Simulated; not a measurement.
An input meant for PtO₂⁻ (charge -1, quartet).

```yaml
crystal:
  periodic: [false, false, false]
  atoms:
    - {symbol: Pt, position_ang: [0.000002, -0.000002, 0.000000]}
    - {symbol: O, position_ang: [-0.108410, -0.314810, 1.736738]}
    - {symbol: Xx, position_ang: [0.108409, 0.314812, -1.736738]}
basis:
  gaussian: {orbitals: def2-SVP, fitting: {mean_field: cc-pVTZ-jkfit}}
total_charge: -1
magnetization: {spin_polarized: true, initial_magnetization: 3}
hamiltonian: {xc: {name: wB97X-V}}
output: {forces: true}
```

```sh
$ dft run in.yaml --threads 4 --pin off --events-out ev --progress --plain --max-ram 3916MiB
```

Output, abridged:

```
Error: YAML parse error: error: line 6 column 16: `Xx` is not an element symbol (H … Og, case-exact)
 --> <input>:6:16
4 |     - {symbol: Pt, position_ang: [0.000002, -0.000002, 0.000000]}
5 |     - {symbol: O, position_ang: [-0.108410, -0.314810, 1.736738]}
6 |     - {symbol: Xx, position_ang: [0.108409, 0.314812, -1.736738]}
7 | basis:
8 |   gaussian: {orbitals: def2-SVP, fitting: {mean_field: cc-pVTZ-jkfit}}
```

**Question.** What is wrong with this run?

**Answer.** An element symbol is wrong. The input was rejected before any iteration.

The calculation behind this (3 atoms in its input) lasted 0.05 s of wall time on 4 threads of Arm Neoverse V1. The host was shared with other jobs. The program was a development build.
